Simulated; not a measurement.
Reactions of `C=C[CH2][Al]([F])[Cl]`.

Calculated with an electronic-structure code (gas phase, PBE0-D4/def2-TZVP geometries, no zero-point term in ΔE). CCSD(T)/CBS is the MP2 limit (def2-TZVPP, def2-QZVPP) plus CCSD(T) − MP2 in def2-TZVPP, frozen cores. This one scheme is used for every species, atoms too. Open shells (•) are unrestricted, without spin–orbit coupling. Spin–orbit coupling would lower the free atoms: a little for Al, C, Cl, F. def2 core potentials past Kr. For Ga, I, In, Se outer-core shells are correlated without core-valence functions, so the limit isn't a true one: a few kJ/mol of doubt a bond, and 10 to 20 or more in all where bonds break to atoms. Scalar relativity is left out up to krypton. One conformer a species, not always the lowest.

```
                                                                                                 reaction  MP2/CBS(def2) (kcal/mol)  CCSD(T)/CBS(def2) (kcal/mol)
              `C=C[CH2][Al]([F])[Cl]` + `O=C=[N][InH][Cl]` → `O=C=[N][Al]([F])[Cl]` + `C=C[CH2][InH][Cl]`                     -14.4                         -13.9
                                            `C=C[CH2][Al]([F])[Cl]` + H₂O → `O[CH2][Al]([F])[Cl]` + `C=C`                      25.5                          22.4
                                      `C=C[CH2][Al]([F])[Cl]` + `C[SeH]` → `[F][Al]([Cl])[SeH]` + `C=CCC`                     -29.1                         -29.4
                                           `C=C[CH2][Al]([F])[Cl]` + CH₃SH → `C[S][Al]([F])[Cl]` + `C=CC`                     -24.5                         -24.7
                                                   `C=C[CH2][Al]([F])[Cl]` → Al• + 3 C• + Cl• + F• + 5 H•                    1093.4                        1066.9
`C=C[CH2][Al]([F])[Cl]` + `C[Si](C)(C)[Al]([F])[F]` → `C[Si](C)(C)[Al]([F])[Cl]` + `C=C[CH2][Al]([F])[F]`                       0.4                           0.2
            `C=C[CH2][Al]([F])[Cl]` + `[CH3][Ga]([F])[I]` → `C=C[CH2][Al]([F])[F]` + `[CH3][Ga]([Cl])[I]`                     -13.1                         -13.0
                                           `C=C[CH2][Al]([F])[Cl]` + HCl → `C=C[CH2][Al]([Cl])[Cl]` + H–F                       3.0                           4.3
```

Largest T1 diagnostic: 0.018, for Al•.

Wall times of runs on species here (2 to 16 atoms): CCSD(T)/def2-QZVPP single point (5 runs), 0.75 to 14 s each on 2 to 4 threads, plus one NVIDIA H100 GPU for one of the runs; MP2/def2-QZVPP single point (16 runs), 4.1 to 52 s each on 2 to 4 threads, plus one NVIDIA H100 GPU for 3 of the runs; CCSD(T)/def2-TZVPP single point (21 runs), 0.25 s to 6.1 min each on 2 to 4 threads, plus one NVIDIA H100 GPU for 3 of the runs; PBE0-D4/def2-TZVP vibrational analysis (21 runs), 0.8 s to 5 min each on 2 to 4 threads, plus one NVIDIA H100 GPU for 2 of the runs. They ran on various AMD EPYC, Arm Neoverse and Intel Xeon processors (where recorded). Some hosts and some GPUs were shared, so the times are rough. The program was a development build.
